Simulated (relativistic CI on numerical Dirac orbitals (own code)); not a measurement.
Crystal-field levels of Fm4+, 5f10

Calculated by Dirac-Coulomb-Breit CI, separate exchange-only KLI orbitals for each configuration, model QED (radiative potential, 1s self-energy scaled to tabulated hydrogen-like ionisation energies), valence Slater integrals scaled by 0.75, one configuration in a parametric crystal field (own radial code).

Field parameters in Wybourne normalisation; cubic f-shell fields have B⁴₄ = √(5/14) B⁴₀ and B⁶₄ = −√(7/2) B⁶₀. The field is a parameter set, without covalency.

S and J are read from ⟨S²⟩ = S(S + 1) and ⟨J²⟩ = J(J + 1) of each level; they are not fictitious spins.

D4h, B20 = 5970, B40 = 5320, B44 = 170, B60 = 2240, B64 = -640 cm⁻¹, the lowest 16 levels:

| E (cm⁻¹) | Degeneracy | Irrep | S | J |
| --- | --- | --- | --- | --- |
| 0.0 | 1 | A1 | 1.78 | 8.00 |
| 0.0 | 1 | A2 | 1.78 | 8.00 |
| 847 | 2 | E | 1.75 | 7.99 |
| 876 | 1 | A1 | 1.75 | 7.99 |
| 884 | 1 | A2 | 1.75 | 7.99 |
| 898 | 1 | B1 | 1.74 | 7.98 |
| 925 | 2 | E | 1.74 | 7.98 |
| 986 | 1 | B2 | 1.74 | 7.98 |
| 1007 | 2 | E | 1.74 | 7.99 |
| 1044 | 1 | B1 | 1.73 | 7.98 |
| 1107 | 2 | E | 1.73 | 7.98 |
| 1108 | 1 | B2 | 1.73 | 7.99 |
| 1120 | 1 | A1 | 1.73 | 7.98 |
| 10741 | 2 | E | 1.40 | 5.19 |
| 11152 | 1 | A2 | 1.39 | 5.14 |
| 11163 | 1 | A1 | 1.39 | 5.13 |

C2v, B20 = 2170, B22 = -700, B40 = 2630, B42 = -590, B44 = -2230, B60 = -1220, B62 = -1130, B64 = 560, B66 = 860 cm⁻¹, the lowest 10 levels:

```csv
E (cm⁻¹),Degeneracy,S,J
0.0,1,1.76,7.99
19.4,1,1.76,7.99
74.1,1,1.76,8.00
147,1,1.76,8.00
159,1,1.75,8.00
229,1,1.75,8.00
232,1,1.75,7.99
242,1,1.75,7.99
487,1,1.74,8.00
497,1,1.74,8.00
```

Oh, B40 = -7540, B60 = -520 cm⁻¹, the lowest 10 levels:

| E (cm⁻¹) | Degeneracy | Irrep | S | J |
| --- | --- | --- | --- | --- |
| 0.0 | 3 | T2 | 1.76 | 7.98 |
| 22.2 | 2 | E | 1.76 | 7.98 |
| 252 | 3 | T2 | 1.75 | 7.99 |
| 279 | 3 | T1 | 1.75 | 7.99 |
| 832 | 1 | A1 | 1.73 | 7.98 |
| 870 | 3 | T1 | 1.73 | 7.98 |
| 885 | 2 | E | 1.73 | 7.98 |
| 10519 | 3 | T2 | 1.38 | 5.13 |
| 10978 | 3 | T1 | 1.39 | 5.15 |
| 11045 | 2 | E | 1.42 | 5.11 |

Oh, B40 = 4330, B60 = 1380 cm⁻¹, the lowest 10 levels:

```csv
E (cm⁻¹),Degeneracy,Irrep,S,J
0.0,2,E,1.77,7.99
50.9,3,T1,1.76,7.99
320,1,A1,1.75,7.99
635,3,T1,1.74,7.99
636,3,T2,1.74,7.99
811,2,E,1.73,7.99
987,3,T2,1.73,8.00
10993,3,T2,1.39,5.10
11164,3,T1,1.42,5.23
11503,2,E,1.37,5.06
```

D3d, B20 = 7080, B40 = -700, B43 = 6520, B60 = 1540, B63 = 2040, B66 = 1640 cm⁻¹, the lowest 10 levels:

| E (cm⁻¹) | Degeneracy | Irrep | S | J |
| --- | --- | --- | --- | --- |
| 0.0 | 2 | E | 1.78 | 7.97 |
| 309 | 2 | E | 1.77 | 7.97 |
| 468 | 1 | A2 | 1.76 | 7.97 |
| 616 | 1 | A1 | 1.75 | 7.97 |
| 1020 | 2 | E | 1.75 | 7.98 |
| 1254 | 2 | E | 1.73 | 7.97 |
| 1301 | 1 | A2 | 1.73 | 7.98 |
| 1344 | 1 | A1 | 1.72 | 7.97 |
| 1443 | 2 | E | 1.72 | 7.98 |
| 1588 | 2 | E | 1.72 | 7.98 |

The next free-ion level lies 10938 cm⁻¹ above the lowest; the field splits the ground level into components whose J stays near 8 as long as their spread is small against that gap.

Levels of this model without a field, named by their leading LS term (the scale mimics covalency, so terms lie below those of the real free ion): ⁵I8 0, ³G5 10938, ⁵I7 12776, ³D2 13078, ³H6 14478, ³F4 18513, ³F4 20072, ³K8 20990 cm⁻¹.
